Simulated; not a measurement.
Two structures of CH14ClFSi4, singlet, reached by relaxing down either side of one saddle point (PBE0-D4/def2-TZVP). Energies are electronic, without zero-point energy. Program: an electronic-structure code. Basis: def2-TZVPP and def2-QZVPP. Cores are frozen in the correlated methods. Extrapolation: Hartree–Fock as exp(−7.88 √X), correlation as X^−2.97. First:

```xyz
21
angstrom
Si -0.3835 -0.0487 -0.6686
Si 1.8873 -0.4064 -0.2044
Si -1.6229 -0.4189 1.2822
Si -0.9789 -1.7248 -2.1893
C -0.6511 1.6738 -1.3856
H 1.2027 1.8340 2.6760
Cl 0.9271 2.9631 2.1175
H 1.8669 -0.5201 2.4356
F 1.6499 0.0128 3.1714
H 2.0212 -1.3085 0.9950
H 2.6102 -1.1118 -1.2961
H 2.6146 0.8474 0.1255
H -3.0751 -0.4198 0.9528
H -1.2631 -1.7547 1.8322
H -1.3684 0.6165 2.3164
H -2.4337 -1.6740 -2.5012
H -0.6637 -3.0609 -1.6138
H -0.2181 -1.5687 -3.4602
H -1.7074 1.8300 -1.6153
H -0.0778 1.8083 -2.3052
H -0.3365 2.4310 -0.6648
```

Second:

```tsv
atom	x (Å)	y (Å)	z (Å)
Si1	-0.7763	-0.1818	-0.0342
Si2	3.2566	-0.1870	-0.0953
Si3	-2.6747	-0.2893	1.3281
Si4	-0.9259	-1.8418	-1.6779
C5	-0.5617	1.5193	-0.8079
H6	1.4973	1.8116	2.0688
Cl7	0.5596	2.2089	2.8530
H8	0.4093	-0.5172	0.8119
F9	2.8190	1.1249	0.7353
H10	3.0563	-1.3696	0.7697
H11	2.4171	-0.2567	-1.3118
H12	4.6848	-0.0160	-0.4468
H13	-3.8966	-0.1090	0.4951
H14	-2.7550	-1.6210	1.9878
H15	-2.6590	0.7677	2.3741
H16	-2.1076	-1.6025	-2.5521
H17	-1.0680	-3.1869	-1.0563
H18	0.2883	-1.8551	-2.5426
H19	-1.4183	1.7591	-1.4419
H20	0.3384	1.5591	-1.4251
H21	-0.4838	2.2832	-0.0318
```

Question: Which bonds change from the first to the second?

Answer: CH₁₂Si₄ ([CH3][Si]([SiH3])([SiH3])[SiH3]) + HCl + HF → CH₁₀Si₃ ([CH3][SiH]([SiH3])[SiH3]) + SiH₃F ([F][SiH3]) + HCl; bonds formed: Si1–H8, Si2–F9; bonds broken: Si1–Si2, H8–F9.

Question: Give the saddle point's structure and its height above each. (To be estimated.)

Answer: By the calculation: 36.92 kcal/mol above the first and 64.00 kcal/mol above the second (CCSD(T) at an estimated basis limit (MP2 extrapolated from triple and quadruple zeta, plus CCSD(T) − MP2 in triple zeta)).
```xyz
21
angstrom
Si -0.4517 -0.0506 -0.3334
Si 2.0874 -0.3442 -0.0766
Si -1.9897 -0.2012 1.4354
Si -0.6813 -1.8902 -1.7628
C -0.4573 1.6273 -1.1704
H 1.3348 1.4278 2.4337
Cl 1.0430 2.7036 2.4630
H 0.7146 -0.1884 0.9520
F 1.5168 -0.2154 1.9921
H 2.6069 -1.6772 0.2748
H 1.9454 -0.3558 -1.5747
H 2.8880 0.8595 0.2141
H -3.3559 -0.0423 0.8655
H -1.8723 -1.5498 2.0474
H -1.7405 0.8525 2.4500
H -2.1132 -2.2812 -1.8615
H 0.0962 -3.0341 -1.2200
H -0.1751 -1.5400 -3.1155
H -1.4454 1.8250 -1.5941
H 0.2771 1.6659 -1.9774
H -0.2283 2.4086 -0.4416
```

The search had been set up for a ligand exchange through a proton shuttle (forming Si1–Cl7, H6–F9, Si2–H8, breaking Si1–Si2, H6–Cl7, H8–F9); from that guess it ended on this step instead.

No T1 diagnostic of these runs exceeds 0.014.

Labels in which every atom is bracketed show which atoms are joined, not bond orders.

For scale, one of the runs: CCSD(T)/def2-TZVPP, 468 basis functions, launched by `dft run in.yaml --threads 4 --pin off --events-out ev --progress --plain --max-ram 66560MiB --backend cuda --devices 0, --max-vram 37GiB`. Time: 48 s of wall clock on 4 CPU threads of an AMD EPYC 7R13 and a share of one NVIDIA H100; the host was shared. Peak host memory: 1.2 GiB.
